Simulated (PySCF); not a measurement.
Screening by computed properties: pick the candidate that meets the target.

All species are isolated and taken at one optimised geometry, non-relativistic unless stated; the electronic structure was computed with PySCF and density fitting.

Dipoles, sizes and rotational constants follow the conformer. The torsions of the flexible species, by atom-mapped SMILES:
- `[CH3:1][O:2]/[CH:3]=[CH:4]\[N:5]([CH3:6])[CH3:7]`: C1–O2–C3–C4 -164°, C3–C4–N5–C6 -19°
- `[CH3:1]/[CH:2]=[C:3](/[F:4])[S:5][CH3:6]`: C2–C3–S5–C6 -166°
- `[CH3:1][C:2](=[O:3])[NH:4][CH:5]([CH3:6])[CH3:7]`: C1–C2–N4–C5 179°, C2–N4–C5–C6 124°

The conformers of `F[C@@H]1CCCS1` aren't listed.

Problem. Wanted: HOMO energy above -5.6 eV (PBE0/def2-SVPD) and lowest triplet excitation (Tamm–Dancoff) below 5.2 eV (TDA PBE0/def2-SVPD), at GFN2-xTB geometries. Which candidate meets both?
A. `C/C=C(/F)SC`
B. `C1CCS[C@@H]1F`
C. `CC(=O)NC(C)C`
D. `CO/C=C\N(C)C`

Solution. D. Computed values:
```csv
species,HOMO energy,lowest triplet excitation (Tamm–Dancoff)
CC(=O)NC(C)C,-7.25 eV,5.32 eV
C1CCS[C@@H]1F,-6.78 eV,5.02 eV
C/C=C(/F)SC,-6.19 eV,3.97 eV
CO/C=C\N(C)C,-5.07 eV,3.76 eV
```

Run times: 4 timed runs behind this (TDDFT PBE0/def2-SVPD; inputs of 13 to 18 atoms) took 12 to 42 s of wall time each, on one thread of various AMD EPYC and Arm Neoverse processors (where recorded). Some hosts were shared, so the times are rough.
